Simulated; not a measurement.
Reactions of C2H6O2SSi, SMILES `C=C[Si](O)(O)S`.

Gas-phase electronic energies from the program, PBE0-D4/def2-TZVP geometries. CBS: MP2 limit from def2 TZ/QZ plus the TZ coupled-cluster correction, frozen cores. This one scheme is used for every species, atoms too. DFT in def2-TZVPP. Open shells (•) are unrestricted, without spin–orbit coupling. Spin–orbit coupling would lower the free atoms: a little for C, O, S, Si. Elements past krypton have def2 core potentials. For Se, Te outer-core shells are correlated without core-valence functions, so the limit isn't a true one: a few kJ/mol of doubt a bond, and 10 to 20 or more in all where bonds break to atoms. Scalar relativity is left out up to krypton. Each species was taken in one conformer, which may not be the lowest.

| reaction | CCSD(T)/CBS(def2) (kJ/mol) |
| --- | --- |
| `C=C[Si](O)(O)S` + NH₃ → `C=C[Si](N)(O)O` + H₂S | ? |
| `C=C[Si](O)(O)S` + H₂ → `O[SiH](O)S` + `C=C` | ? |
| `C=C[Si](O)(O)S` + H₂O → `O[Si](O)(O)S` + `C=C` | -105 |
| `C=C[Si](O)(O)S` + H₂ → `C=C[SiH](O)O` + H₂S | 49 |
| `C=C[Si](O)(O)S` → `O[Si]O` + `C=CS` | ? |
| `C=C[Si](O)(O)S` → 2 C• + 6 H• + 2 O• + S• + Si• | 4799 |
| `C=C[Si](O)(O)S` + `CCCO` → `C=COCCC` + `O[SiH](O)S` | 53 |
| `C=C[Si](O)(O)S` + SiH₄ → `C=C[Si](O)(O)[SiH3]` + H₂S | 78 |
| `C=C[Si](O)(O)S` + H₂Te → `O[Si](O)(S)[TeH]` + `C=C` | -53 |
| `C=C[Si](O)(O)S` + `F[Si](F)(F)[SeH]` → `C=C[Se][Si](F)(F)F` + `O[SiH](O)S` | 52 |

Task: Fill in the missing values. (Best estimate.)

Result: The calculation gave: `C=C[Si](O)(O)S` + NH₃ → `C=C[Si](N)(O)O` + H₂S: -0.5 kJ/mol; `C=C[Si](O)(O)S` + H₂ → `O[SiH](O)S` + `C=C`: -6.8 kJ/mol; `C=C[Si](O)(O)S` → `O[Si]O` + `C=CS`: +249.9 kJ/mol.

Largest T1 diagnostic: 0.015, for `O[Si]O`.

Wall-clock times of runs on species here (2 to 16 atoms): PBE0-D4/def2-TZVPP single point (20 runs), 0.05 to 7 s each on 2 to 4 threads, plus one NVIDIA H100 GPU for 5 of the runs; PBE0-D4/def2-TZVP vibrational analysis (15 runs), 0.15 s to 3.5 min each on 2 to 4 threads. They ran on various AMD EPYC, Arm Neoverse and Intel Xeon processors (where recorded). Some hosts and some GPUs were shared, and the program was a development build.
